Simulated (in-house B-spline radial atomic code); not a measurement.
Ionisation energies with and without relativity, with size and susceptibility from the Dirac run. Dirac energy differences include first-order Breit, QED and recoil terms. NIST's values go from ground level to ground level; the uncertainty of those that are theory runs from under 0.1 % in few-electron ions to several per cent in heavy many-electron ones. Computed with a B-spline radial code for spherical atoms: non-relativistic Hartree-Fock and Dirac-Hartree-Fock, averages of the configuration (point nuclei without relativity, finite nuclei with it).

| ion | configuration | configuration after | ionisation non-relativistic (eV) | ionisation Dirac Breit and QED (eV) | tabulated value (eV) | radius at density 0.001 (bohr) | diamagnetic susceptibility (10⁻⁶ cm³/mol) |
| --- | --- | --- | --- | --- | --- | --- | --- |
| Mn3+ | [Ar] 3d4 | [Ar] 3d3 | 49.21 | 48.94 | 51.21 | 2.721 | -10.412 |
| Sn3+ | [Kr] 4d10 5s1 | [Kr] 4d10 | ? | ? | ? | ? | ? |
| Hf3+ | [Xe] 4f14 5d1 | [Xe] 4f14 | 32.98 | 31.97 | 33.37 | 3.282 | -26.502 |
| Ra3+ | [Xe] 4f14 5d10 6s2 6p5 | [Xe] 4f14 5d10 6s2 6p4 | 42.68 | 43.88 | 41 | 3.748 | -40.75 |
| Pa3+ | [Rn] 5f2 | [Rn] 5f1 | ? | ? | ? | ? | ? |
| Am3+ | [Rn] 5f6 | [Rn] 5f5 | 41.73 | 33.80 | 36.8 | 3.479 | -40.125 |

(1) Fill in the row of Sn3+.

(2) Fill in the row of Pa3+.

Results:

(1) ionisation non-relativistic (eV): 37.84; ionisation Dirac Breit and QED (eV): 39.25; tabulated value (eV): 40.74; radius at density 0.001 (bohr): 3.36; diamagnetic susceptibility (10⁻⁶ cm³/mol): -22.274.

(2) ionisation non-relativistic (eV): 34.83; ionisation Dirac Breit and QED (eV): 28.19; tabulated value (eV): 30.9; radius at density 0.001 (bohr): 3.645; diamagnetic susceptibility (10⁻⁶ cm³/mol): -41.486.

Time and hardware: 24 timed runs behind this took 0.05 to 2.3 s of wall time each (median 0.67 s), on one thread (processor not recorded).
